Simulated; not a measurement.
```yaml
crystal:
  periodic: [false, false, false]
  atoms:
    - {symbol: Cu, position_ang: [0.307002, -0.798374, 0.374400]}
    - {symbol: N, position_ang: [0.340659, -0.866617, 2.333516]}
    - {symbol: H, position_ang: [-0.599686, -0.798810, 2.752060]}
    - {symbol: H, position_ang: [0.903164, -0.108826, 2.749907]}
    - {symbol: H, position_ang: [0.747898, -1.751949, 2.671885]}
    - {symbol: Se, position_ang: [0.302063, -0.807128, -1.868896]}
    - {symbol: C, position_ang: [-0.400720, 1.023738, -2.189757]}
    - {symbol: H, position_ang: [-1.414591, 1.148590, -1.764886]}
    - {symbol: H, position_ang: [-0.458881, 1.164190, -3.286641]}
    - {symbol: H, position_ang: [0.273103, 1.795186, -1.771590]}
basis:
  gaussian: {orbitals: def2-mTZVPP}
total_charge: 1
magnetization: {spin_polarized: true, initial_magnetization: 1}
hamiltonian: {xc: {name: PBE0}, dispersion: d4}
scf: {lower_state_search: off}
output: {forces: true}
```

```sh
$ dft run in.yaml --threads 4 --pin off --events-out ev --progress --plain --max-ram 3916MiB
```

Shortened log:

```
Functional definition: PBE0
  name "PBE0"
  cite "Adamo & Barone, J. Chem. Phys. 110, 6158 (1999) doi:10.1063/1.478522"
  cite "Perdew, Burke & Ernzerhof, Phys. Rev. Lett. 77, 3865 (1996) doi:10.1103/PhysRevLett.77.3865"
  parent pbe
  parameter a = 0.25
  parameter kappa = 0.804
  parameter beta = 0.06672455060314922
  exchange = (1 - a)*pbe_x(kappa = kappa, mu = beta*pi^2/3) + a*exact_x
  correlation = pbe_c(beta = beta)
these checks for a lower state are left out or cut short: stability, starts, cluster_reference, orbital_swaps, neighbouring_geometries, increment
1378 factors; integrals over basis functions are off by at most 1.3e-3 eV
mean field evaluation 1: about -112570.1551 eV, gradient 1.0e2 eV
mean field evaluation 2: about -111612.9035 eV, gradient 4.2e2 eV
mean field evaluation 4: about -112590.5363 eV, gradient 3.0e1 eV
mean field evaluation 8: about -112593.8093 eV, gradient 6.6e-1 eV
mean field evaluation 16: about -112593.8498 eV, gradient 1.9e-3 eV
mean field -112593.84979667 eV, -4137.7476611752 hartree, gradient 5.6e-6 eV, S^2 0.754283; 0 other end points of the search recorded, 0 dependent functions left out
the calculation of the forces begins
reference -112593.84983122 eV, -4137.7476624448 hartree; 41, 40 occupied and 101, 102 virtual orbitals, 1378 factors
Total energy: -112593.99572401 eV, -4137.7530239060 hartree
Atom 0 at     0.307002    -0.798374     0.374400 Å, force     0.025083    -0.068326     0.335042 eV/Å
Atom 1 at     0.340659    -0.866617     2.333516 Å, force     0.022787    -0.033258     0.523264 eV/Å
Atom 2 at    -0.599686    -0.798810     2.752060 Å, force     0.525089    -0.034528    -0.204849 eV/Å
Atom 3 at     0.903164    -0.108826     2.749907 Å, force    -0.318946    -0.420747    -0.202242 eV/Å
Atom 4 at     0.747898    -1.751949     2.671885 Å, force    -0.226032     0.486540    -0.142911 eV/Å
Atom 5 at     0.302063    -0.807128    -1.868896 Å, force    -0.286491     0.745700    -0.231435 eV/Å
Atom 6 at    -0.400720     1.023738    -2.189757 Å, force    -0.101395     0.258329    -0.579295 eV/Å
Atom 7 at    -1.414591     1.148590    -1.764886 Å, force     0.506581    -0.252508    -0.037227 eV/Å
Atom 8 at    -0.458881     1.164190    -3.286641 Å, force     0.061673    -0.154890     0.574114 eV/Å
Atom 9 at     0.273103     1.795186    -1.771590 Å, force    -0.208351    -0.526311    -0.034461 eV/Å
Dipole moment:    -0.084913     0.233500     1.103256 e Å
Checks for a lower state left out: stability, starts, cluster_reference, orbital_swaps, neighbouring_geometries, increment
```

Hardware: 4 threads of Arm Neoverse V1 on a shared host. Wall time 3.9 s.

The dipole of an ion depends on the origin.
